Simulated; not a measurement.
Results of a calculation; reference values are marked as such.
Cr I, configuration [Ar] 3d2 4s1 4p3 (not the ground configuration). Code: a radial shooting solver on a logarithmic mesh with Libxc functionals. Model: Dirac Kohn-Sham, PBEsol, spin-unpolarised, spherical densities, point nucleus; open shells are shared between the two j in proportion to 2j + 1.

Normalised radial functions P(r) = r R(r) (large component), r in bohr:

r,3p3/2,3d5/2,4p3/2
0.002394,0.0009,0.0000,0.0003
0.002743,0.0012,0.0000,0.0003
0.003143,0.0015,0.0000,0.0004
0.003601,0.0020,0.0000,0.0006
0.004125,0.0026,0.0000,0.0007
0.004726,0.0034,0.0000,0.0009
0.005415,0.0045,0.0000,0.0012
0.006203,0.0058,0.0000,0.0016
0.007107,0.0075,0.0000,0.0021
0.008142,0.0097,0.0001,0.0027
0.009329,0.0126,0.0001,0.0035
0.01069,0.0162,0.0001,0.0045
0.01224,0.0209,0.0002,0.0058
0.01403,0.0268,0.0003,0.0074
0.01607,0.0343,0.0004,0.0095
0.01856,0.0444,0.0007,0.0123
0.02127,0.0563,0.0010,0.0156
0.02436,0.0712,0.0014,0.0197
0.02791,0.0895,0.0021,0.0248
0.03198,0.1118,0.0030,0.0309
0.03664,0.1388,0.0043,0.0384
0.04198,0.1708,0.0063,0.0473
0.04809,0.2084,0.0090,0.0576
0.0551,0.2516,0.0129,0.0695
0.06312,0.3002,0.0183,0.0829
0.07232,0.3531,0.0258,0.0975
0.08285,0.4088,0.0360,0.1127
0.09492,0.4643,0.0499,0.1279
0.1088,0.5159,0.0683,0.1418
0.1246,0.5582,0.0926,0.1530
0.1427,0.5847,0.1240,0.1595
0.1635,0.5878,0.1638,0.1594
0.1874,0.5598,0.2132,0.1502
0.2147,0.4937,0.2731,0.1302
0.2459,0.3843,0.3436,0.0978
0.2818,0.2303,0.4243,0.0530
0.3228,0.0353,0.5131,-0.0030
0.3698,-0.1909,0.6069,-0.0668
0.4237,-0.4324,0.7010,-0.1329
0.4855,-0.6683,0.7896,-0.1939
0.5562,-0.8750,0.8659,-0.2414
0.6372,-1.0289,0.9220,-0.2665
0.73,-1.1122,0.9510,-0.2617
0.8364,-1.1168,0.9484,-0.2229
0.9582,-1.0462,0.9129,-0.1498
1.098,-0.9155,0.8466,-0.0471
1.258,-0.7474,0.7552,0.0765
1.453,-0.5572,0.6397,0.2170
1.664,-0.3904,0.5234,0.3451
1.907,-0.2524,0.4099,0.4568
2.184,-0.1496,0.3063,0.5413
2.503,-0.0804,0.2169,0.5898
2.867,-0.0387,0.1444,0.5982
3.285,-0.0165,0.0898,0.5677
3.763,-0.0061,0.0516,0.5049
4.312,-0.0019,0.0271,0.4202
4.94,-0.0005,0.0128,0.3263
5.659,-0.0001,0.0054,0.2359
6.484,0.0000,0.0020,0.1587
7.428,0.0000,0.0006,0.0989
8.511,0.0000,0.0002,0.0564
9.751,0.0000,0.0000,0.0291
11.17,0.0000,0.0000,0.0134

3p3/2: eigenvalue -64.140 eV, 1 radial node at r = 0.330 bohr, <r> = 0.928 bohr, 90 % of the charge inside 1.42 bohr. 3d5/2: eigenvalue -19.607 eV, 0 radial nodes, <r> = 1.07 bohr, 90 % of the charge inside 1.79 bohr. 4p3/2: eigenvalue -4.148 eV, 2 radial nodes at r = 0.321, 1.16 bohr, <r> = 3.34 bohr, 90 % of the charge inside 5.07 bohr.

Timing: the run behind this took 0.14 s on one thread (processor not recorded).
